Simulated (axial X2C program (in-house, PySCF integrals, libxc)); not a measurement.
**Spin–orbit effects down a group: molecules with H, CCSD(T)**

All values come from calculations with an in-house relativistic program for diatomic molecules, spin-free (one-electron X2C) or two-component (2c: spin–orbit coupling with atomic mean-field Coulomb and Gaunt terms, which also bring small scalar terms), in Dyall basis sets with cores contracted in-house; open shells are unrestricted.

Basis sets: Cs dyall-cv3z, Fr dyall-cv3z, H dyall-v3z, K dyall-cv3z, Li dyall-cv3z, Rb dyall-cv3z. Frozen shells (counts by l): LiH Li 1s, H none, 2 electrons correlated; KH K 2s1p, H none, 10 electrons correlated; RbH Rb 3s2p1d, H none, 10 electrons correlated; CsH Cs 4s3p2d, H none, 10 electrons correlated; FrH Fr 5s4p3d1f, H none, 10 electrons correlated. Coupled cluster in natural virtuals with an MP2 remainder. Where the outer core of a metal is frozen, bonds come out longer and ionisation energies lower. Frozen cores can differ along the series, which adds to the trend.

| molecule | spin-free state | Re (Å) | ωe (cm⁻¹) | De (eV) | 2c state | Re 2c (Å) | ωe 2c (cm⁻¹) | De 2c (eV) |
| --- | --- | --- | --- | --- | --- | --- | --- | --- |
| LiH | M_S = 0, Λ = 0 | 1.606 | 1396.0 | 2.47 | Ω = 0 | 1.606 | 1396.0 | 2.47 |
| KH | M_S = 0, Λ = 0 | 2.243 | 995.0 | 1.78 | Ω = 0 | 2.243 | 995.0 | 1.78 |
| RbH | M_S = 0, Λ = 0 | 2.371 | 941.4 | 1.72 | Ω = 0 | 2.371 | 941.6 | 1.72 |
| CsH | M_S = 0, Λ = 0 | 2.506 | 887.9 | 1.77 | Ω = 0 | 2.505 | 888.6 | 1.77 |
| FrH | M_S = 0, Λ = 0 | 2.551 | 888.2 | 1.63 | Ω = 0 | 2.541 | 895.0 | 1.65 |

**Question.** Work out the shifts from the spin-free to the two-component result.

**Answer.** 

```tsv
molecule	2c state	ΔRe (Å)	Δωe (cm⁻¹)	ΔDe (eV)
LiH	Ω = 0	0.000	0.0	0.00
KH	Ω = 0	0.000	0.0	0.00
RbH	Ω = 0	0.000	0.2	0.00
CsH	Ω = 0	-0.001	0.7	0.00
FrH	Ω = 0	-0.010	6.8	0.02
```

Shifts of one unit in the last digit are rounding.

Each entry is the lowest single determinant of a limited PBE0 search at one distance. De goes to single-determinant-based atoms at the same level (for ions the charge split of lowest energy) and is withheld (n/a) where an atom does not fit its ground term or J level. Main or longest-lived isotopes.

Timing: 10 timed runs behind this (inputs of 2 atoms) needed 0.44 to 22 s of wall time each (median 17 s), on 1 to 2 threads of Arm Neoverse V1 (where recorded). Some hosts were shared with other jobs.
